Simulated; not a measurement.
C₄H₁₄I₂P₂Pt⁺, that is trans-PtI2(PMe2H)2 with one electron fewer. Charge 1, multiplicity 2. Geometry r2SCAN-D4/def2-SVP; atoms count from 1.

Cartesian coordinates in Å:
```
Pt 0.020 0.012 0.015
I -1.108 2.313 -0.401
P -1.278 -0.244 1.979
C -0.987 1.015 3.262
C -3.074 -0.327 1.694
H -0.987 -1.464 2.638
H 0.080 1.032 3.526
H -1.580 0.781 4.159
H -1.276 2.004 2.877
H -3.421 0.622 1.261
H -3.298 -1.143 0.991
H -3.598 -0.512 2.645
I 1.127 -2.302 0.417
P 1.310 0.262 -1.955
C 3.114 0.242 -1.714
C 0.922 -0.945 -3.262
H 1.070 1.514 -2.573
H 3.398 1.019 -0.988
H 3.622 0.435 -2.671
H 3.423 -0.739 -1.324
H 1.157 -1.958 -2.905
H -0.149 -0.892 -3.505
H 1.512 -0.726 -4.165
```

In the def2 sets I, Pt take a core potential; there is no spin–orbit coupling. No other spin state of charge 1 was run. The name describes the singlet; other states may take another shape.

(1) Estimate the Mulliken populations from the PBE0/def2-TZVP orbitals of the program.

(2) Where does the spin sit?

(3) And the Mayer bond orders between bonded heavy atoms (over 0.3)?

Results:

(1) 
| atom | charge (e) | spin (α − β) | d electrons |
| --- | --- | --- | --- |
| Pt1 | 0.33 | 0.33 | 8.53 |
| I2 | -0.12 | 0.34 | – |
| P3 | 0.06 | -0.01 | – |
| C4 | -0.40 | 0.00 | – |
| C5 | -0.40 | 0.00 | – |
| H6 | 0.12 | 0.00 | – |
| H7 | 0.18 | 0.00 | – |
| H8 | 0.18 | 0.00 | – |
| H9 | 0.17 | 0.00 | – |
| H10 | 0.17 | 0.00 | – |
| H11 | 0.18 | 0.00 | – |
| H12 | 0.18 | 0.00 | – |
| I13 | -0.12 | 0.34 | – |
| P14 | 0.06 | -0.01 | – |
| C15 | -0.40 | 0.00 | – |
| C16 | -0.40 | 0.00 | – |
| H17 | 0.12 | 0.00 | – |
| H18 | 0.18 | 0.00 | – |
| H19 | 0.18 | 0.00 | – |
| H20 | 0.18 | 0.00 | – |
| H21 | 0.17 | 0.00 | – |
| H22 | 0.18 | 0.00 | – |
| H23 | 0.18 | 0.00 | – |
Mulliken values and Mayer orders depend strongly on the basis.

(2) Summed by element: Pt 0.33, I 0.69, P -0.02, C 0.00, H 0.00, of 1 unpaired in all. Largest on single atoms: I13 0.34, I2 0.34, Pt1 0.33.

(3) Pt1–I2 0.91 (2.60 Å); Pt1–P3 0.73 (2.37 Å); Pt1–I13 0.91 (2.60 Å); Pt1–P14 0.73 (2.37 Å); P3–C4 1.02 (1.82 Å); P3–C5 1.03 (1.82 Å); P14–C15 1.02 (1.82 Å); P14–C16 1.03 (1.82 Å). Values over 0.3 also appear between atoms too far apart for a bond (I2–I13 0.33 at 5.19 Å); they arise where an orbital or an unpaired electron spreads over both atoms.
